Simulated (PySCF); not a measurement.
An unknown is described by computed data only.

Formula: C5H15NSi2.

* Dipole: 1.67 D [PBE0/pcSseg-1]
* Rotational structure: rotational constants A, B, C: 1.978, 0.853, 0.765 GHz [GFN2-xTB]
* 13C NMR: chemical shifts (computed TMS as zero) by class: 143.0 (1 C), 90.7 (1 C), 56.6 (1 C), 25.2 (2 C) ppm [GIAO PBE0/pcSseg-1]
* 1H NMR: chemical shifts (computed TMS as zero) by class: 6.49 (1 H), 5.09 (2 H), 4.20 (1 H), 3.89 (1 H), 3.44 (3 H), 3.26 (1 H), 1.17 (6 H) ppm [GIAO PBE0/pcSseg-1]
* NMR, other nuclei: isotropic shieldings of nuclei other than C and H, by class: 185 (1 N), 395 (1 Si), 479 (1 Si) ppm [GIAO PBE0/pcSseg-1]

The electronic properties come from PySCF, for the isolated species, density fitting. Levels stand in brackets. Geometry: GFN2-xTB, one conformer, isolated molecule. GFN2-xTB frequencies show an imaginary mode (39i cm⁻¹), so this geometry is no minimum at that level. Each NMR value is the plain mean over a class of atoms that symmetry, rotation or inversion makes alike.

Task: Propose a structure and show how it fits.

Result: Numbering: `[CH2:1]=[CH:2][N:3]([SiH2:4][SiH3:5])[CH:6]([CH3:7])[CH3:8]`. Its formula, C5H15NSi2, gives 1 degree of unsaturation: 0 rings and 1 π bond in the structure found. 5 carbons fall into 4 classes; from least to most shielded: vinylic carbon bearing nitrogen [C2] (143.0 ppm), terminal =CH2 carbon [C1] (90.7 ppm), sp3 carbon bound to nitrogen [C6] (56.6 ppm), methyl carbon [C7/C8] (25.2 ppm, 2 C). Hydrogen classes from least to most shielded: 1 H on a vinylic carbon bearing nitrogen, C2 (6.49 ppm), 2 H on an SiH2 silicon, Si4 (5.09 ppm, a mean of values up to 0.5 ppm apart in this geometry), 1 H on a terminal =CH2 carbon, C1 (4.20 ppm), 1 H on a terminal =CH2 carbon, C1 (3.89 ppm), 3 H on an SiH3 silicon, Si5 (3.44 ppm, a mean of values up to 0.8 ppm apart in this geometry), 1 H on an sp3 carbon bound to nitrogen, C6 (3.26 ppm), 6 H on 2 methyl carbons, C7/C8 (1.17 ppm). The other shieldings belong to: 185 ppm, silicon-bound nitrogen [N3]; 395 ppm, SiH2 silicon [Si4]; 479 ppm, SiH3 silicon [Si5]. The optimised geometry has point group C1 and is an asymmetric top. Structure: `C=CN([SiH2][SiH3])C(C)C`. Computed isomers that give other values at the same levels: `CC[C@@H]1C[C@@]1([SiH3])N[SiH3]` (13C chemical shifts (computed TMS as zero) by class: 29.4 (1 C), 28.6 (1 C), 28.0 (1 C), 22.5 (1 C), 15.7 (1 C) ppm); `CC[C@@H]1C[C@H]1N([SiH3])[SiH3]` (13C chemical shifts (computed TMS as zero) by class: 40.7 (1 C), 30.5 (1 C), 25.5 (1 C), 17.4 (1 C), 16.1 (1 C) ppm); `C/C=C\C[SiH2][SiH2]NC` (13C chemical shifts (computed TMS as zero) by class: 134.9 (1 C), 129.8 (1 C), 35.1 (1 C), 15.6 (1 C), 12.1 (1 C) ppm). The assignments are read from this structure; whether some other isomer fits the data as well wasn't checked.

Shape of the structure used: `[CH2:1]=[CH:2][N:3]([SiH2:4][SiH3:5])[CH:6]([CH3:7])[CH3:8]`: C1–C2–N3–Si4 -6°, C2–N3–Si4–Si5 -65°, C2–N3–C6–C7 -61°.

Cost: 4 timed runs behind this (PBE0/pcSseg-1 NMR shielding; inputs of 23 atoms) took 80 s to 2.5 min of wall time each, on one thread of Arm Neoverse N1 or Intel Xeon at 2.5 GHz. The hosts were shared, so the times are rough.
